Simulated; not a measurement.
Correlation energies from several functionals, in hartree. Species: Tc+ [Kr] 4d5 5s1; V8+ [Ne] 3s2 3p3; Xe [Xe]; O+ [He] 2s2 2p3; Rb [Kr] 5s1. All-electron calculation, non-relativistic Kohn-Sham, exchange-only PBE, spin-polarised, spherical densities, point nucleus. Program: a radial shooting solver on a logarithmic mesh with Libxc functionals. Every spin shell is full or empty, so the densities are truly spherical. Functionals are evaluated on that one density, not self-consistently.

| functional | Tc+ | V8+ | Xe | O+ | Rb |
|---|---|---|---|---|---|
| PW92 | -3.8786 | -1.3675 | -5.1759 | -0.45859 | -3.3429 |
| VWN5 | -3.8966 | -1.3744 | -5.1978 | -0.46123 | -3.3580 |
| PZ | -3.8704 | -1.3600 | -5.1765 | -0.45155 | -3.3410 |
| PW91 | -2.2929 | -0.67440 | -3.1443 | -0.20811 | -1.9488 |
| AM05 | -3.6039 | -1.2427 | -4.8262 | -0.40933 | -3.0903 |
| OP (B88) | -1.9606 | -0.64034 | -2.6643 | -0.20828 | -1.7190 |
| TPSS | -2.1126 | -0.60440 | -2.9157 | -0.19231 | -1.7986 |
| B95 | -2.5549 | -0.76484 | -3.5513 | -0.20721 | -2.1613 |

Run times: 5 timed runs behind this needed 0.07 to 0.17 s of wall time each (median 0.16 s), on one thread (processor not recorded).
